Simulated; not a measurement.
The numbers below are computed, except where a source is named.
Species: Md6+. Configuration: [Rn] 5f9. Level of theory: Dirac Kohn-Sham, PBE, spin-unpolarised, spherical densities, finite nucleus; open shells fill j = l - 1/2 first; Fermi nuclear charge, rms radius 5.89 fm (estimated from 0.836 A^(1/3) + 0.57 fm) (a radial shooting solver on a logarithmic mesh with Libxc functionals).

Normalised radial functions P(r) = r R(r) (large component), r in bohr:

r	5f5/2	6d3/2
0.001043	0.0000	0.0001
0.001403	0.0000	0.0001
0.001901	0.0000	0.0002
0.002556	0.0000	0.0004
0.003436	0.0000	0.0007
0.00462	0.0000	0.0014
0.006261	0.0001	0.0029
0.008418	0.0002	0.0057
0.01132	0.0005	0.0112
0.01522	0.0014	0.0216
0.02046	0.0037	0.0404
0.02773	0.0100	0.0726
0.03728	0.0250	0.1192
0.05012	0.0589	0.1744
0.06738	0.1275	0.2136
0.09132	0.2516	0.1879
0.1228	0.4211	0.0542
0.1651	0.5783	-0.1579
0.2219	0.5914	-0.2948
0.3008	0.3103	-0.1636
0.4044	-0.2426	0.1969
0.5437	-0.8299	0.4442
0.731	-1.1264	0.2494
0.9907	-1.0129	-0.3117
1.332	-0.6687	-0.7806
1.791	-0.3234	-0.8528
2.408	-0.1071	-0.5698
3.263	-0.0203	-0.2198
4.387	-0.0019	-0.0444
5.898	-0.0001	-0.0038

5f5/2: eigenvalue -91.076 eV, 1 radial node at r = 0.359 bohr, <r> = 0.936 bohr, 90 % of the charge inside 1.44 bohr. 6d3/2 (empty): eigenvalue -63.316 eV, 3 radial nodes at r = 0.133, 0.348, 0.846 bohr, <r> = 1.80 bohr, 90 % of the charge inside 2.58 bohr.

Cost: the run behind this needed 0.19 s of wall time on one thread (processor not recorded).
